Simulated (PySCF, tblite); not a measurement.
Isomers of C4H4FO2 (doublet state), one GFN2-xTB conformer each. Single-point energies are computed at B3LYP/pcH-1 (PySCF, gas phase, no added dispersion term), electronic only. GFN2-xTB treats the open shell by occupation alone, and not every SCF solution was tested for stability.

| SMILES | GFN2-xTB relative energy (kcal/mol) |
| --- | --- |
| C[C]1O[C@]1(F)C=O | 33.3 |
| O[C@H]1C=CO[C]1F | 8.4 |
| O=C/C(F)=[C]\CO | 40.1 |
| O=C/C(F)=C\[CH]O | 0.0 |
| C[C@@H]1O[C@]1(F)[C]=O | 22.8 |

Conformers: `[CH3:1][C:2]1[O:3][C@:4]1([F:5])[CH:6]=[O:7]` (doublet state) with O3–C4–C6–O7 -39°; `[OH:1][C@H:2]1[CH:3]=[CH:4][O:5][C:6]1[F:7]` (doublet state) with H–O1–C2–C3 -165°; `[O:1]=[CH:2]/[C:3]([F:4])=[C:5]\[CH2:6][OH:7]` (doublet state) with O1–C2–C3–F4 180°, C3–C5–C6–O7 -31°, C5–C6–O7–H 48°; `[O:1]=[CH:2]/[C:3]([F:4])=[CH:5]\[CH:6][OH:7]` (doublet state) with O1–C2–C3–F4 180°, C3–C5–C6–O7 180°, C5–C6–O7–H 0°; `[CH3:1][C@@H:2]1[O:3][C@:4]1([F:5])[C:6]=[O:7]` (doublet state) with O3–C4–C6–O7 156°.

Task: What does B3LYP/pcH-1 give for the same structures?

Result: 
| SMILES | B3LYP/pcH-1 E (Eh) | B3LYP/pcH-1 (kcal/mol) | GFN2-xTB (kcal/mol) | point group |
| --- | --- | --- | --- | --- |
| O=C/C(F)=C\[CH]O | -405.08369 | 0.0 | 0.0 | Cs |
| O[C@H]1C=CO[C]1F | -405.03706 | 29.3 | 8.4 | C1 |
| C[C@@H]1O[C@]1(F)[C]=O | -405.03447 | 30.9 | 22.8 | C1 |
| O=C/C(F)=[C]\CO | -405.02143 | 39.1 | 40.1 | C1 |
| C[C]1O[C@]1(F)C=O | -405.01932 | 40.4 | 33.3 | C1 |

Both levels put the same isomer lowest; measured from each level's own lowest isomer, the values differ by up to 20.9 kcal/mol (O[C@H]1C=CO[C]1F: 8.4 against 29.3). As drawn, the lowest has an O–H bond, which the highest lacks; the highest has a three-membered ring, which the lowest lacks. Neighbours under 5.0 kcal/mol apart (O[C@H]1C=CO[C]1F and C[C@@H]1O[C@]1(F)[C]=O; O=C/C(F)=[C]\CO and C[C]1O[C@]1(F)C=O) can change places with a better method, another conformer or zero-point energy.

Task: What happens when harmonic zero-point energies from GFN2-xTB frequencies are added?

Result: 
```tsv
SMILES	ZPE (kcal/mol)	electronic (kcal/mol)	with ZPE (kcal/mol)
O=C/C(F)=C\[CH]O	45.0	0.0	0.0
O[C@H]1C=CO[C]1F	45.7	29.3	30.0
C[C@@H]1O[C@]1(F)[C]=O	45.5	30.9	31.4
O=C/C(F)=[C]\CO	44.2	39.1	38.3
C[C]1O[C@]1(F)C=O	44.5	40.4	40.0
```

The zero-point energies span 1.5 kcal/mol. The order is unchanged.

Wall times with 11 atoms in the input: PySCF (5 runs), 29 to 81 s each. They ran on one thread of various Arm Neoverse and Intel Xeon processors. The times give a sense of scale. The hosts were shared with other jobs.
